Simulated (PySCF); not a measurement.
Geometry (Å), atoms numbered from 1 in this order:
```xyz
14

Cu    0.016   -0.014   -1.380
C     0.017   -0.021    0.563
N     0.983   -0.429    1.416
C     0.630   -0.280    2.739
C    -0.622    0.249    2.729
N    -0.960    0.391    1.401
H     1.867   -0.800    1.090
H     1.280   -0.554    3.565
H    -1.282    0.528    3.546
H    -1.838    0.762    1.062
Si   -0.018    0.021   -3.681
H     1.280    0.411   -4.352
H    -1.011    0.981   -4.297
H    -0.361   -1.289   -4.357
```

No solvent, a single conformation, rapidly exchanging positions averaged, non-relativistic. Structure optimised with PBE0-D3(BJ)/def2-SVP; shielding tensors at B3LYP/pcSseg-1 (pcSseg-2 on Cu) (GIAO); PySCF.

Shifts are taken against calculated references (same method and geometry level): $^{13}$C (σ = 179.24 ppm) and $^{1}$H (σ = 31.38 ppm) and $^{29}$Si (σ = 337.86 ppm) against TMS; $^{15}$N (σ = 263.54 ppm) against NH3.

```tsv
atoms	nucleus	count	δ (ppm)
H7/H10	$^{1}$H	2	8.42
H8/H9	$^{1}$H	2	?
Si11	$^{29}$Si	1	-140.4
H12/H13/H14	$^{1}$H	3	2.56
N3/N6	$^{15}$N	2	203.5
C2	$^{13}$C	1	182.4
C4/C5	$^{13}$C	2	?
```

Task: Complete the table.

Result: 
- C4/C5: 120.3 ppm, carbon bonded to C, N, H
- H8/H9: 6.83 ppm, hydrogen on a carbon bonded to C, N

The OH or NH signal is concentration- and solvent-dependent in practice; the value given is the gas-phase one. Shifts are as computed, not scaled to solution data. Of 1211 compounds with measured shifts, 218 miss one by over three times the rms of a fit or turn the order of signals round; such compounds aren't used in these exercises. Experimental scales use liquid or dissolved standards, which lie at an offset from isolated NH3 (liquid NH3: subtract about 20 ppm). Unscaled 15N shifts of sp2 nitrogen come out 20 to 40 ppm too high even then.

Cost: the B3LYP/pcSseg-1 Cu:pcSseg-2 NMR shielding run behind this (14 atoms in its input) needed 73 s of wall time on one thread of Intel Xeon at 2.5 GHz, with a peak memory of 1.1 GiB. The host was shared, so the time is rough.
